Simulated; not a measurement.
Results of a calculation; reference values are marked as such.
All-electron atom: neutral iodine in [Kr] 4d10 5s1.5 5p5 6p0.5 (fractional occupations, a model configuration).

Level of theory: scalar-relativistic Kohn-Sham, SCAN, spin-polarised, spherical densities, finite nucleus; open shells are filled with parallel spins first (spin-orbit coupling, left out, can overturn this in heavy ions); meta-GGA in the generalised Kohn-Sham scheme; Fermi nuclear charge, rms radius 4.75 fm (a radial shooting solver on a logarithmic mesh with Libxc functionals).

Energy parts (eV):
total: -193669.751
kinetic: 203283.931
electron-nucleus: -468379.541
Hartree: 76377.006
exchange-correlation: -4951.147

Orbitals (lengths in bohr, moments of r in powers of bohr):
[
 {"orbital": "1s up", "occ.": "1", "eigenvalue (eV)": "-33044.83", "<r^2>": "0.001005"},
 {"orbital": "1s down", "occ.": "1", "eigenvalue (eV)": "-33044.75", "<r^2>": "0.001005"},
 {"orbital": "2s up", "occ.": "1", "eigenvalue (eV)": "-5126.678", "<r^2>": "0.01618"},
 {"orbital": "2s down", "occ.": "1", "eigenvalue (eV)": "-5126.637", "<r^2>": "0.01618"},
 {"orbital": "2p up", "occ.": "3", "eigenvalue (eV)": "-4597.972", "<r^2>": "0.01282"},
 {"orbital": "2p down", "occ.": "3", "eigenvalue (eV)": "-4597.908", "<r^2>": "0.01282"},
 {"orbital": "3s up", "occ.": "1", "eigenvalue (eV)": "-1045.242", "<r^2>": "0.1122"},
 {"orbital": "3s down", "occ.": "1", "eigenvalue (eV)": "-1045.191", "<r^2>": "0.1122"},
 {"orbital": "3p up", "occ.": "3", "eigenvalue (eV)": "-872.4746", "<r^2>": "0.1127"},
 {"orbital": "3p down", "occ.": "3", "eigenvalue (eV)": "-872.4055", "<r^2>": "0.1127"},
 {"orbital": "3d up", "occ.": "5", "eigenvalue (eV)": "-614.6272", "<r^2>": "0.09860"},
 {"orbital": "3d down", "occ.": "5", "eigenvalue (eV)": "-614.5485", "<r^2>": "0.09859"},
 {"orbital": "4s up", "occ.": "1", "eigenvalue (eV)": "-189.1721", "<r^2>": "0.6191"},
 {"orbital": "4s down", "occ.": "1", "eigenvalue (eV)": "-189.0204", "<r^2>": "0.6193"},
 {"orbital": "4p up", "occ.": "3", "eigenvalue (eV)": "-134.7344", "<r^2>": "0.7151"},
 {"orbital": "4p down", "occ.": "3", "eigenvalue (eV)": "-134.5919", "<r^2>": "0.7141"},
 {"orbital": "4d up", "occ.": "5", "eigenvalue (eV)": "-55.2513", "<r^2>": "0.9974"},
 {"orbital": "4d down", "occ.": "5", "eigenvalue (eV)": "-54.9894", "<r^2>": "0.9878"},
 {"orbital": "5s up", "occ.": "1", "eigenvalue (eV)": "-21.9894", "<r^2>": "4.271"},
 {"orbital": "5s down", "occ.": "0.5", "eigenvalue (eV)": "-20.3152", "<r^2>": "4.326"},
 {"orbital": "5p up", "occ.": "3", "eigenvalue (eV)": "-10.8152", "<r^2>": "6.295"},
 {"orbital": "5p down", "occ.": "2", "eigenvalue (eV)": "-9.4410", "<r^2>": "6.649"},
 {"orbital": "6p up", "occ.": "0.5", "eigenvalue (eV)": "-0.7907", "<r^2>": "122.9"}
]

The highest occupied level is 6p up at -0.791 eV. The density falls to 0.001 e/bohr^3 at r = 4.38 bohr. The spin density at the nucleus is 38.03 e/bohr^3 (1s 0.04, 2s 0.13, 3s 0.28, 4s 1.04, 5s 36.54). Spin moment in Bohr magnetons: 2. Summed over all electrons, <r^2> = 117.5 bohr^2, which gives a Langevin (diamagnetic) susceptibility term of -93.1 x 10^-6 cm^3/mol. The electron density at the nucleus is 2.569e+05 e/bohr^3 (large components only).

The run behind this took 0.4 s of wall time on one thread (processor not recorded).
